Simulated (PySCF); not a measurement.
IZn (SMILES [Zn+][I]), charge +1, singlet, at a GFN2-xTB geometry (such geometries of metal compounds can be far from the true shape) (all electrons, no relativity).

Here is a job for PySCF.
```python
from pyscf import gto, scf, dft

mol = gto.Mole()
mol.atom = '''
    Zn   -0.00000000   -0.00000000   -1.52043851
    I     0.00000000    0.00000000    0.86062557
'''
mol.basis = 'sto-3g'
mol.charge = 1
mol.verbose = 4
mol.build()

mf = dft.RKS(mol)
mf.xc = 'camb3lyp'
mf.kernel()
```

Problem. What Mulliken (on the basis functions themselves) charges in atom order does PySCF with CAMB3LYP/STO-3G give?

Solution. Zn1 0.80, I2 0.20

Problem. Give the HOMO energy at the level CAMB3LYP/STO-3G.

Solution. -13.71 eV

Problem. Estimate the number of basis functions that CAMB3LYP/STO-3G returns for this input.

Solution. 45
